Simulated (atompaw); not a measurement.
**tantalum (Ta): PAW (atompaw) pseudisation with PBE, scalar-relativistic reference atom.**

Input for atompaw 4.2.0.5:

```
Ta 73
GGA-PBE scalarrelativistic loggrid 2001 logderivrange -5 5 251
6 6 5 4 0 0
6 1 0
5 2 3
0 0 0
c
c
c
c
c
v
c
c
c
v
v
c
c
v
c
2
3.00 2.90 2.35 2.75
y
0.2
n
n
y
2.35
n
bloechl sinc
3 1 troulliermartins
PWSCFOUT
UPFDX 0.0125d0 UPFXMIN -7.d0 UPFZMESH 73.d0
END
```

Command:

```bash
atompaw < Ta.input > Ta.log
```

Resulting log (summary file):

```
Completed calculations for Ta (AE)

 Exchange-correlation type: GGA, Perdew-Burke-Ernzerhof

 Radial integration grid is logarithmic
 r0 =   9.3554737E-05 h =   6.8294958E-03   n =      2001 rmax =   8.0000000E+01

 Scalar relativistic calculation

 AEatom converged in  43 iterations
   nz     =  73.00
   delta  =       8.884268174198E-16

 All Electron Orbital energies:
  n  l      occupancy      energy
  1  0      2.0000000E+00 -4.9517611E+03
  2  0      2.0000000E+00 -8.5075511E+02
  3  0      2.0000000E+00 -1.9489399E+02
  4  0      2.0000000E+00 -3.9735982E+01
  5  0      2.0000000E+00 -5.3656030E+00
  6  0      2.0000000E+00 -4.0001938E-01
  2  1      6.0000000E+00 -7.4547659E+02
  3  1      6.0000000E+00 -1.6358634E+02
  4  1      6.0000000E+00 -2.9468056E+01
  5  1      6.0000000E+00 -2.8957808E+00
  6  1      0.0000000E+00 -1.0224205E-01
  3  2      1.0000000E+01 -1.2708084E+02
  4  2      1.0000000E+01 -1.6330929E+01
  5  2      3.0000000E+00 -2.6392425E-01
  4  3      1.4000000E+01 -1.8157344E+00

 Total energy
   Total                    :   -31209.11876369288075

 ---
 Completed calculations for Ta (SC)

 Exchange-correlation type: GGA, Perdew-Burke-Ernzerhof

 Radial integration grid is logarithmic
 r0 =   9.3554737E-05 h =   6.8294958E-03   n =      2001 rmax =   8.0000000E+01

 Scalar relativistic calculation

 SCatom converged in   4 iterations
   nz     =  73.00
   delta  =       7.213990894487E-15

 Valence Electron Orbital energies:
  n  l      occupancy      energy
   6  0      2.0000000E+00 -4.0001938E-01
   5  1      6.0000000E+00 -2.8957808E+00
   6  1      0.0000000E+00 -1.0224205E-01
   5  2      3.0000000E+00 -2.6392425E-01

 Total energy
   Total                    :   -31209.11876368592129
   Valence                  :     -690.78791696520466

 PAW parameters:
       lmax =            2
         rc =    3.0157205243774672
        irc =         1521
   rc_shape =    2.9144765273332829
    rc_vloc =    2.3583642982860913
    rc_core =    2.7595081447550189
   Vloc: Norm-conserving Troullier-Martins with l= 3;e=   1.0000E+00
   Projector type: Bloechl + Gram-Schmidt ortho.
   Sinc^2 compensation charge shape zeroed at   2.9145E+00

 Number of basis functions     6
 No.   n  nodes  l      Energy         Cp coeff         Occ
  1    6    5    0   -0.4000194E+00 -0.1010633E+02  0.2000000E+01
  2  999    6    0    0.2000000E+00 -0.3569926E+01  0.0000000E+00
  3    5    3    1   -0.2895781E+01 -0.5960737E+00  0.6000000E+01
  4    6    4    1   -0.1022421E+00 -0.1421807E+01  0.0000000E+00
  5    5    2    2   -0.2639243E+00  0.2276348E+00  0.3000000E+01
  6  999    3    2    0.2350000E+01 -0.5152718E+00  0.0000000E+00

 Eigenvalues of overlap operator (in the basis of projectors):
    1        1.33868632E-03
    2        4.49133177E-01
    3        4.66766606E-01
    4        5.11236617E-01
    5        1.76822196E+00
    6        1.14581428E+01

 Orbital leakage outside PAW augmentation regions
   orb  is_core?  %out_of_sphere
   1 0    T           0.00
   2 0    T           0.00
   3 0    T           0.00
   4 0    T           0.00
   5 0    T           0.03
   6 0    F          54.42
   2 1    T           0.00
   3 1    T           0.00
   4 1    T           0.00
   5 1    F           0.34
   6 1    F          85.86
   3 2    T           0.00
   4 2    T           0.00
   5 2    F          19.89
   4 3    T           0.02

 Summary of PAW energies
   Total valence energy     :   -690.78791838091593
   Smooth energy            :    -23.43257475524786
   One center               :   -667.35534362566807
   Smooth kinetic           :     47.98388033623479
   Vloc energy              :    -55.80205392489678
   Smooth exch-corr         :    -17.02197723001386
   One-center xc            :   -613.14752315951750

  Detected negative values for pseudo core + nhat
    which may cause trouble
  Please try reducing rc_core and or adjusting compensation charge shape
```

Note: ghost state, extra bound levels that the all-electron valence spectrum of the same l lacks: s at -16.7 eV. A true bound ghost makes a file unfit for plane-wave use.

The run took about 11 s on one core of a shared server CPU.
